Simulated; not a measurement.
Total energies of Cu(NH3)(CN) (CH₃CuN₂) from the program at r2SCAN-D4/def2-TZVPD, gas phase (1 Eh = 27.2114 eV = 2625.5 kJ/mol). The reference geometry is relaxed at r2SCAN-D4/def2-SVP.

Cartesian coordinates in Å:
```
Cu -0.4847 -0.1301 -0.3038
N 1.1179 0.2998 0.6997
H 0.9221 0.8976 1.5075
H 1.8106 0.7961 0.1319
H 1.5849 -0.5359 1.0630
C -1.9913 -0.5341 -1.2465
N -2.9594 -0.7935 -1.8518
```

```
                 state   geometry  energy (Eh)
      charge 0 singlet  reference  -1789.94592
     charge -1 doublet  reference  -1789.95420
free Cu atom (doublet)          –  -1640.46810
 free N atom (quartet)          –    -54.58108
 free H atom (doublet)          –     -0.49993
 free C atom (triplet)          –    -37.83299
```

Problem. Work out the vertical electron affinity, to the doublet.

Solution. E(charge 0 singlet) − E(charge -1 doublet) = -1789.94592 − (-1789.95420) = 0.00828 Eh = 0.23 eV.

Problem. What is the binding energy per atom against free atoms?

Solution. Atoms: 1 × (-1640.46810) + 2 × (-54.58108) + 3 × (-0.49993) + 1 × (-37.83299) = -1788.96304 Eh. Binding: -1788.96304 − (-1789.94592) = 0.98288 Eh = 26.75 eV, or 3.82 eV for each of 7 atoms (no zero-point energy, no counterpoise term).

At r2SCAN-D4/def2-TZVPD the highest occupied level of the charge -1 doublet lies above zero (up to 1.41 eV). Energy differences disagree on whether the electron is bound (positive means bound): 0.23 eV (vertical, to the charge 0 singlet, at r2SCAN-D4/def2-TZVPD), but -0.25 eV at LC-ωPBE (ω = 0.10 bohr⁻¹)/def2-TZVP.

Time and hardware: of two timed runs behind this (r2SCAN-D4/def2-TZVPD single point; inputs of 7 atoms), the shorter took 2.9 s of wall time and the longer 12 s, on 4 threads of Arm Neoverse V2. Launch command: `dft run in.yaml --threads 4 --pin off --events-out ev --progress --plain --max-ram 3916MiB`. The hosts were shared, and the program was a development build.
